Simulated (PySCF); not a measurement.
C2H2Cl2, charge +1, doublet, geometry from GFN2-xTB (a state made from the parent by changing its charge; the spin is typed, not shown lowest); PySCF with PBE0/6-31G*, IEF-PCM(chloroform).

Input for PySCF:
```python
from pyscf import gto, scf, dft, solvent

mol = gto.Mole()
mol.atom = '''
    Cl    2.078139    0.337168    0.031689
    C     0.579984   -0.371882   -0.001171
    C    -0.579984    0.371882    0.001171
    Cl   -2.078139   -0.337168   -0.031689
    H     0.545894   -1.459579   -0.024951
    H    -0.545894    1.459579    0.024951
'''
mol.basis = '6-31g*'
mol.charge = 1
mol.spin = 1
mol.verbose = 4
mol.build()

mf = dft.UKS(mol)
mf.xc = 'pbe0'
mf = mf.PCM()
mf.with_solvent.method = 'IEF-PCM'
mf.with_solvent.eps = 4.7113
mf.kernel()
```

The log (banner, timings and long lists left out):

```
PySCF version 2.14.0

[INPUT] verbose = 4
[INPUT] num. atoms = 6
[INPUT] num. electrons = 47
[INPUT] charge = 1
[INPUT] spin (= nelec alpha-beta = 2S) = 1
[INPUT] symmetry False subgroup None
[INPUT] Mole.unit = angstrom
[INPUT] Symbol           X                Y                Z      unit          X                Y                Z       unit  Magmom
[INPUT]  1 Cl     2.078139000000   0.337168000000   0.031689000000 AA    3.927113558778   0.637155177967   0.059883531161 Bohr   0.0
[INPUT]  2 C      0.579984000000  -0.371882000000  -0.001171000000 AA    1.096010916630  -0.702755130656  -0.002212869292 Bohr   0.0
[INPUT]  3 C     -0.579984000000   0.371882000000   0.001171000000 AA   -1.096010916630   0.702755130656   0.002212869292 Bohr   0.0
[INPUT]  4 Cl    -2.078139000000  -0.337168000000  -0.031689000000 AA   -3.927113558778  -0.637155177967  -0.059883531161 Bohr   0.0
[INPUT]  5 H      0.545894000000  -1.459579000000  -0.024951000000 AA    1.031590153043  -2.758204567167  -0.047150556534 Bohr   0.0
[INPUT]  6 H     -0.545894000000   1.459579000000   0.024951000000 AA   -1.031590153043   2.758204567167   0.047150556534 Bohr   0.0

nuclear repulsion = 178.743871089551
number of shells = 32
number of NR pGTOs = 164
number of NR cGTOs = 68
basis = 6-31g*
ecp = {}

******** <class 'pyscf.solvent._attach_solvent.PCMUKS'> ********
method = PCMUKS
initial guess = minao
damping factor = 0
level_shift factor = 0
DIIS = <class 'pyscf.scf.diis.CDIIS'>
diis_start_cycle = 1
diis_space = 8
diis_damp = 0
SCF conv_tol = 1e-09
SCF conv_tol_grad = None
SCF max_cycles = 50
direct_scf = True
direct_scf_tol = 1e-13
number electrons alpha = 24  beta = 23
XC library pyscf.dft.libxc version 7.1.2
    S. Lehtola, C. Steigemann, M. J. T. Oliveira, and M. A. L. Marques,  SoftwareX 7, 1–5 (2018)
XC functionals = pbe0
    C. Adamo and V. Barone,  J. Chem. Phys. 110, 6158 (1999)
    M. Ernzerhof and G. E. Scuseria,  J. Chem. Phys. 110, 5029 (1999)
radial grids:
    Treutler-Ahlrichs [JCP 102, 346 (1995); DOI:10.1063/1.469408] (M4) radial grids

becke partition: Becke, JCP 88, 2547 (1988); DOI:10.1063/1.454033
pruning grids: <function nwchem_prune>
grids dens level: 3
symmetrized grids: False
atomic radii adjust function: <function treutler_atomic_radii_adjust>
small_rho_cutoff = 0
******** <class 'pyscf.solvent.pcm.PCM'> (In testing) ********

WARN: PCM is an experimental feature. It is still in testing.
Features and APIs may be changed in the future.

lebedev_order = 29 (302 grids per sphere)
eps = 4.7113
frozen = False
Set gradient conv threshold to 3.16228e-05
tot grids = 85616
PCM E_diel = -0.000121739046891888
Solvent Energy = -0.000121739046891888
init E= -997.886393366041

PCM E_diel = -0.0838727126802891
Solvent Energy = -0.0838727126802891
cycle= 1 E= -997.045519520715  delta_E= 0.841  |g|= 0.237  |ddm|= 1.86
PCM E_diel = -0.0721107713715114
Solvent Energy = -0.0721107713715114
cycle= 2 E= -997.003113074853  delta_E= 0.0424  |g|= 0.378  |ddm|= 0.699
PCM E_diel = -0.076900301286253
Solvent Energy = -0.076900301286253
cycle= 3 E= -997.08116173394  delta_E= -0.078  |g|= 0.0306  |ddm|= 0.402
PCM E_diel = -0.0765952995157208
Solvent Energy = -0.0765952995157208
cycle= 4 E= -997.08166264727  delta_E= -0.000501  |g|= 0.00909  |ddm|= 0.053
PCM E_diel = -0.0766776850463792
Solvent Energy = -0.0766776850463792
cycle= 5 E= -997.081711661882  delta_E= -4.9e-05  |g|= 0.000748  |ddm|= 0.0122
PCM E_diel = -0.0766777903581427
Solvent Energy = -0.0766777903581427
cycle= 6 E= -997.081712344373  delta_E= -6.82e-07  |g|= 0.000229  |ddm|= 0.00168
PCM E_diel = -0.0766734513465101
Solvent Energy = -0.0766734513465101
cycle= 7 E= -997.081712417069  delta_E= -7.27e-08  |g|= 8.33e-05  |ddm|= 0.00055
PCM E_diel = -0.0766741004721682
Solvent Energy = -0.0766741004721682
cycle= 8 E= -997.081712424835  delta_E= -7.77e-09  |g|= 2.31e-05  |ddm|= 0.0002
PCM E_diel = -0.0766739245048677
Solvent Energy = -0.0766739245048677
cycle= 9 E= -997.081712425367  delta_E= -5.32e-10  |g|= 6.84e-06  |ddm|= 4.26e-05
PCM E_diel = -0.0766741188244301
Solvent Energy = -0.0766741188244301
Extra cycle  E= -997.081712425381  delta_E= -1.39e-11  |g|= 7.43e-06  |ddm|= 1.85e-05
converged SCF energy = -997.081712425381  <S^2> = 0.75204204  2S+1 = 2.002041
```
